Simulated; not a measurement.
Results of a calculation; reference values are marked as such.
The table gives one normalised radial function P(r) = r R(r) of Cf26+ in [Xe] 4f14 5d4 (r in bohr). Code: a radial shooting solver on a logarithmic mesh with Libxc functionals. Model: scalar-relativistic Kohn-Sham, PBE, spin-unpolarised, spherical densities, point nucleus.

r	P
0.001298	0.0001
0.00169	0.0002
0.0022	0.0004
0.002865	0.0007
0.003731	0.0014
0.004858	0.0028
0.006326	0.0055
0.008237	0.0108
0.01073	0.0208
0.01397	0.0394
0.01819	0.0726
0.02368	0.1290
0.03083	0.2176
0.04015	0.3425
0.05228	0.4895
0.06808	0.6086
0.08864	0.6053
0.1154	0.3717
0.1515	-0.1306
0.1973	-0.6729
0.2569	-0.8693
0.3345	-0.4114
0.4356	0.5355
0.5672	1.3265
0.7385	1.3921
0.9616	0.8451
1.252	0.2927
1.63	0.0513
2.123	0.0038

Which n and l does it have? It may be an empty orbital.

Answer. n = 5, l = 2: the number of nodes gives n - l - 1 = 2, the rise at small r (about r^(l+1), flatter next to the nucleus through relativity) gives l, and the extent must fit the shell. The curve is that of 5d. 5d: eigenvalue -721.05 eV, 2 radial nodes at r = 0.142, 0.378 bohr, <r> = 0.679 bohr, 90 % of the charge inside 0.962 bohr.

Time and hardware: the run behind this needed 0.15 s of wall time on one thread (processor not recorded).
